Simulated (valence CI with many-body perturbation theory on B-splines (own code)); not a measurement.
The numbers below are computed, except where a source is named.
Level structure of Cn99+

Level of theory: valence CI with perturbative core correlation (CI+MBPT): three valence electrons over a frozen Dirac-Fock core [Ne], a basis of 11 s, 11 p, 9 d, 7 f, 5 g, 2 h, 1 i functions for each j, with the one-electron correlation potential Σ1 (screened to all orders), the two-electron term Σ2, the three-electron term Σ3, Breit, model QED; selected single and double excitations, second order for the rest (own B-spline code, finite nucleus).

The last digits are not significant, and no measured levels were compared; by estimate large intervals hold to a few tenths of a per cent, small ones and those within an open d or f shell to about a per cent. The start configuration was taken from a lighter ion of the sequence.

Levels 1 to 45 of 72, with energies above the lowest level, (3s^2 3p1/2) J=1/2. "Leading %" is the weight of the configuration and term that name the level; weights of strongly mixed levels are sums over their largest components and can fall short. In the jj column 3d3/2^4 stands for four electrons in 3d with j = 3/2.

```tsv
No.	Configuration	Term	J	E (Ry)	Leading %	g	Leading jj
1	3s2.3p	2P°	1/2	0.00	100	0.612	3s^2 3p1/2 (100 %)
2	3s.3p2	4P	1/2	24.08	46	1.976	3s 3p1/2^2 (100 %)
3	3s2.3p	2P°	3/2	222.55	99	1.299	3s^2 3p3/2 (99 %)
4	3s.3p2	4P	3/2	242.31	84	1.562	3s 3p1/2 3p3/2 (98 %)
5	3s.3p2	2D	5/2	244.67	66	1.295	3s 3p1/2 3p3/2 (100 %)
6	3s.3p2	2D	3/2	246.46	34	0.962	3s 3p1/2 3p3/2 (67 %)
7	3s.3p2	2P	1/2	248.48	67	1.299	3s 3p1/2 3p3/2 (100 %)
8	3s2.3d	2D	3/2	252.74	65	0.832	3s^2 3d3/2 (65 %)
9	3s.3p.3d	4F°	3/2	268.21	66	0.580	3s 3p1/2 3d3/2 (93 %)
10	3s.3p.3d	2F°	5/2	270.83	38	0.977	3s 3p1/2 3d3/2 (100 %)
11	3p3	2P°	3/2	271.06	32	1.160	3p1/2^2 3p3/2 (64 %)
12	3s.3p.3d	4D°	1/2	274.75	52	0.413	3s 3p1/2 3d3/2 (100 %)
13	3s.3p.3d	2P°	3/2	276.65	22	1.235	3s 3p1/2 3d3/2 (71 %)
14	3s2.3d	2D	5/2	291.03	99	1.169	3s^2 3d5/2 (99 %)
15	3p2.3d	2D	3/2	297.21	44	0.763	3p1/2^2 3d3/2 (99 %)
16	3s.3p.3d	4P°	5/2	311.22	38	1.333	3s 3p1/2 3d5/2 (100 %)
17	3s.3p.3d	2F°	7/2	313.25	42	1.203	3s 3p1/2 3d5/2 (100 %)
18	3s.3p.3d	2F°	5/2	314.64	49	1.012	3s 3p1/2 3d5/2 (100 %)
19	3s.3p.3d	2P°	3/2	314.93	40	1.112	3s 3p1/2 3d5/2 (99 %)
20	3p2.3d	2D	5/2	339.81	37	1.169	3p1/2^2 3d5/2 (99 %)
21	3s.3p2	4P	5/2	466.29	66	1.425	3s 3p3/2^2 (100 %)
22	3s.3p2	2S	1/2	471.08	67	1.937	3s 3p3/2^2 (100 %)
23	3s.3p2	2P	3/2	471.94	57	1.169	3s 3p3/2^2 (100 %)
24	3p3	2D°	5/2	490.88	45	1.185	3s 3p3/2 3d3/2 (55 %)
25	3p3	4S°	3/2	492.27	37	1.405	3p1/2 3p3/2^2 (67 %)
26	3s.3p.3d	4P°	1/2	493.70	75	2.065	3s 3p3/2 3d3/2 (89 %)
27	3s.3p.3d	4D°	3/2	493.96	35	1.214	3s 3p3/2 3d3/2 (76 %)
28	3s.3p.3d	2F°	7/2	494.57	49	1.172	3s 3p3/2 3d3/2 (100 %)
29	3p3	2P°	1/2	494.65	61	0.648	3p1/2 3p3/2^2 (61 %)
30	3p3	2D°	5/2	495.20	33	1.099	3s 3p3/2 3d3/2 (66 %)
31	3s.3p.3d	2D°	3/2	498.67	53	1.007	3s 3p3/2 3d3/2 (90 %)
32	3s.3p.3d	2F°	5/2	499.91	48	0.997	3s 3p3/2 3d3/2 (79 %)
33	3s.3p.3d	2P°	1/2	501.14	49	0.607	3s 3p3/2 3d3/2 (72 %)
34	3p2.3d	2F	5/2	515.77	43	0.938	3p1/2 3p3/2 3d3/2 (87 %)
35	3p2.3d	4F	3/2	516.99	40	0.848	3p1/2 3p3/2 3d3/2 (96 %)
36	3p2.3d	4D	1/2	517.47	80	0.157	3p1/2 3p3/2 3d3/2 (100 %)
37	3p2.3d	2G	7/2	518.02	58	0.978	3p1/2 3p3/2 3d3/2 (100 %)
38	3s.3d2	4F	3/2	520.51	36	0.822	3s 3d3/2^2 (54 %)
39	3p2.3d	2D	5/2	520.91	25	1.071	3p1/2 3p3/2 3d3/2 (73 %)
40	3p2.3d	2P	1/2	521.46	26	1.710	3p1/2 3p3/2 3d3/2 (72 %)
41	3s.3d2	4F	3/2	523.64	33	0.847	3p1/2 3p3/2 3d3/2 (57 %)
42	3s.3d2	4F	5/2	525.46	23	1.041	3s 3d3/2^2 (60 %)
43	3s.3d2	4P	1/2	527.69	35	1.949	3s 3d3/2^2 (72 %)
44	3s.3p.3d	4F°	9/2	531.30	100	1.299	3s 3p3/2 3d5/2 (100 %)
45	3s.3p.3d	2D°	5/2	534.06	44	1.324	3s 3p3/2 3d5/2 (100 %)
```

The ionisation energy to 3s2 1S_0 of the next ion comes out as 19601 eV. All 72 levels together are meant to be complete up to 584.50 Ry.

The run behind this took 1.9 min of wall time on one thread of Arm Neoverse V1. The host was shared with other jobs.
